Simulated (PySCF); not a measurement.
# Broadened absorption spectrum of C6H4ClF

Compound: C₆H₄ClF.
Numbering: `[F:1][c:2]1[cH:3][cH:4][c:5]([Cl:6])[cH:7][cH:8]1` (hydrogens: H9 on C3; H10 on C4; H11 on C7; H12 on C8)

Geometry (GFN2-xTB, Å), atoms numbered from 1 in this order:
```xyz
12
C6H4ClF angstrom
F     -2.739    0.122   -0.077
C     -1.393    0.062   -0.040
C     -0.669    1.241   -0.003
C      0.712    1.177    0.034
C      1.340   -0.060    0.033
Cl     3.065   -0.137    0.079
C      0.606   -1.236   -0.003
C     -0.776   -1.176   -0.039
H     -1.183    2.188   -0.005
H      1.299    2.081    0.064
H      1.110   -2.189   -0.001
H     -1.372   -2.074   -0.067
```

Computed, not measured: TDDFT CAM-B3LYP/def2-SVPD, vertical, gas phase, core orbitals frozen in the response in PySCF.

Broadening: Gaussians 0.5 eV wide at half height, area fixed by f = 4.319×10⁻⁹ ∫ε dν̃. The width is an assumption, not a result. The curve ends short of the highest state used, and states not computed would add to its high-energy end.

```tsv
E (eV)	ε (L mol⁻¹ cm⁻¹)
4.49	2
4.54	4
4.58	8
4.63	16
4.67	27
4.72	49
4.77	84
4.81	126
4.86	197
4.91	292
4.95	384
5.00	515
5.04	626
5.09	760
5.14	873
5.18	939
5.23	980
5.28	972
5.32	937
5.37	870
5.42	803
5.46	772
5.51	792
5.55	878
5.60	1095
5.65	1452
5.69	1837
5.74	2423
5.79	3077
5.83	3602
5.88	4187
5.92	4543
5.97	4791
6.02	4782
6.06	4590
6.11	4150
6.16	3557
6.20	3032
6.25	2395
6.29	1958
6.34	1579
6.39	1477
6.43	1675
6.48	2398
6.53	3836
6.57	5656
6.62	8965
6.66	12551
6.71	18251
6.76	25153
6.80	31260
6.85	39048
6.90	46174
6.94	50755
6.99	54374
7.04	55144
```

Question: Where are the band maxima, and which computed states make them?

Answer: 236 nm (5.25 eV), ε about 980, made up of S1 (99%); 207 nm (5.99 eV), ε about 4800, made up of S2 (100%); 176 nm (7.03 eV), ε about 55000, made up of S4 (62%) and S5 (38%) (ε in L mol⁻¹ cm⁻¹; maxima over ε = 5, shares over 10%). The states used: S1 5.24 eV (f 0.018); S2 5.99 eV (f 0.089); S3 6.58 eV (f 0.0000); S4 7.01 eV (f 0.635); S5 7.05 eV (f 0.388); S6 7.18 eV (f 0.0073); S7 7.57 eV (f 0.0012); S8 7.63 eV (f 0.0000).

Question: What would ε be at 7.03 eV, the highest of these maxima, with half the width (0.25 eV)?

Answer: About 109000 L mol⁻¹ cm⁻¹ against 55200, a factor of about 1.97; a lone state at its own centre would give exactly 2.

Question: Coming from long wavelengths, where does ε first pass 100 L mol⁻¹ cm⁻¹?

Answer: At about 259 nm (4.79 eV), 0.45 eV below S1.

Question: On this curve, what absorbance would a 10⁻³ mol/L sample give at 248 nm over a 1 cm path?

Answer: 248 nm is 4.999 eV, where ε is about 510 L mol⁻¹ cm⁻¹, so A = ε c l ≈ 0.51 (Beer–Lambert, with the gas-phase spectrum and the assumed width).

Timing: the TDDFT CAM-B3LYP/def2-SVPD run behind this (12 atoms in its input) needed 36 s (wall time) on one thread (processor not recorded).
